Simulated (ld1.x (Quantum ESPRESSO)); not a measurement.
radium: excitation energies, all-electron against PAW

Ra (Z = 88), PAW, made with ld1.x (Quantum ESPRESSO) 7.5 (PBE, scalar-relativistic). Core [Xe] 4f14 5d10, reference 6s2 6p6 6d0 7s2 7p0. Waves: 6s (bound): rcut 2.30, rcutus 2.75 bohr; 7s (bound): rcut 2.30, rcutus 2.75 bohr; 6p (bound): rcut 2.70, rcutus 3.45 bohr; 7p (bound, empty): rcut 2.70, rcutus 3.45 bohr; 6d (bound, empty): rcut 3.40, rcutus 4.25 bohr; 6d channel at 1.4 Ry: rcut 3.40, rcutus 4.25 bohr. Local part: all-electron potential smoothed inside 2.60 bohr (lloc = -2). Core correction: a·sin(br)/r model core, default radius (ld1.x builds one for every PAW set, though the input has nlcc=.false.). Augmentation charge: BESSEL, radius 2.10 bohr.

Energies are relative to the spin-unpolarised reference configuration 6s2 6p6 6d0 7s2 7p0; without spin polarisation the order of configurations can differ from experiment.

Its overlap operator is not positive definite in a basis up to 400 Ry (lowest eigenvalue s -0.55, p -0.07), so the file is unfit for use: the generalised eigenproblem breaks down once the basis is large enough, and its test numbers describe a broken file.

```csv
valence configuration,charge,ΔE all-electron (eV),error AE − PS (meV)
6s2 6p6 6d0 7s1 7p0,+1,5.445,+2.8
6s2 6p6 6d0 7s0 7p0,+2,15.593,-13
6s2 6p6 6d0 7s1.5 7p0,+0.5,2.169,+0.6
6s2 6p6 6d0.5 7s1.5 7p0,0,0.987,-1.4
6s2 6p6 6d0 7s1 7p1,0,2.341,-1.7
6s2 6p6 6d0 7s0 7p1,+1,8.504,-23
6s2 6p5 6d0 7s2 7p0,+1,20.797,+133
```

Levels in the configuration 6s2 6p6 6d0 7s0 7p1:

```tsv
level	all-electron (eV)	pseudo (eV)
6s	-41.959	-42.040
6p	-23.441	-23.504
7p	-5.363	-5.357
```

The ghost test of this file was not conclusive.

Run time: the run behind this took 2.3 s on one thread (processor not recorded).
